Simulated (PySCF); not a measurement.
Level of theory: B3LYP-D3(BJ)/def2-TZVP // BP86-D3(BJ)/def2-SVP (PySCF). Isolated molecules, 0 K electronic values unless said otherwise. B3LYP has the VWN-RPA correlation part, as in Gaussian. 

Reference species: [Mo(F)6] (neutral, multiplicity 1).

```yaml
HOMO–LUMO gap: 6.27 eV
charge on the central atom (Mulliken): 2.10 e
coordination_number: 6
```

Changed species: [Mo(F)(CH3)5] (5 of 6 F replaced by CH3; the reference has 0 of 6 F replaced by CH3).

Q: Predict the effect on the HOMO–LUMO gap, charge on the central atom (Mulliken) and coordination number.

A: the HOMO–LUMO gap falls by 1.79 eV, to 4.48 eV; the charge on the central atom (Mulliken) falls by 0.96 e, to 1.14 e; the coordination number is nearly the same.
